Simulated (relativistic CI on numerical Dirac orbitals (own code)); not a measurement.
# One change at a time: Og⁷⁺

Base calculation: Dirac-Coulomb-Breit CI, separate exchange-only KLI orbitals for each configuration, QED by a radiative potential, unscaled Slater integrals.

Configurations in the expansion (outside the closed core [Rn] 5f14): 6d10 7s, 6d9 7s2, 6d10 7p, 6d10 7d, 6d9 7s 6f, 6d9 7s 7p, 6d10 7f, 6d10 6f, 6d10 7g, 6d10 8s, 6d9 7s 6g, 6d10 8p, 6d9 7s 7d, 6d9 7s 8s, 6d10 5g, 6d10 9s, 6d9 7s 8p, 6d10 6g, 6d10 9p, 6d9 7s 5g. Double excitations out of closed p, d and f shells are left out; levels of such configurations are missing from the list, as are those of other unlisted configurations, and high levels can miss mixing partners.

The lowest level and the first level of each name with at least 55 % of one term (blank where a level has no safe partner in the second run):

```csv
Level,Base (cm⁻¹),Shift (cm⁻¹)
6d10 7s 2S_1/2,0,0
6d9 7s2 2D_5/2,90978,-144
6d10 7p 2P°_1/2,119807,-125
6d9 7s2 2D_3/2,146124,+53
6d9 7s 7p 4F°_3/2,245712,+624
6d10 7p 2P°_3/2,254685,+30
6d9 7s 7p 4D°_1/2,269310,+773
6d9 7s 7p 4F°_9/2,327591,+1206
6d9 7s 7p 4D°_7/2,338909,+1227
6d9 7s 7p 2P°_1/2,343848,+1372
6d10 6f 2F°_5/2,355946,-153
6d9 7s 7p 4P°_1/2,382642,+1689
6d9 7s 7p 2F°_7/2,396015,+1668
6d10 7d 2D_3/2,398550,+806
6d10 8s 2S_1/2,409229,+1068
6d10 7d 2D_5/2,411716,+868
6d9 7s 6f 4P°_1/2,419303,+629
6d9 7s 7p 2D°_3/2,419586,+1777
6d9 7s 6f 4P°_3/2,423815,+643
6d9 7s 6f 4H°_13/2,431464,+591
6d9 7s 6f 4H°_11/2,434244,+441
6d9 7s 6f 2P°_1/2,440195,+484
```

At this charge configurations can still be misplaced by up to about 7 % of their energy. Levels and lines within the n = 5 or 6 shells can be off by up to 10 % or somewhat more, and those that change n by about 2 %, since core polarisation is missing.

Q: One thing was changed in a second run, which moved the levels as shown. Which?
A. configuration mixing switched off
B. Breit term removed
C. QED terms removed
D. one mean potential for all configurations

A: D. One mean potential for all configurations. One potential for all configurations removes the relaxation of the orbitals, which moves whole configurations and changes the integrals a little.

LS names give the leading component of a level, which can be under half, so a name can repeat, a term be missing and a line seem to break the LS rules.

Time and hardware: of two timed runs behind this, the shorter needed 0.75 s of wall time and the longer 3.4 s, on one thread of AMD EPYC 7B13 (Zen 3). The hosts were shared with other jobs.
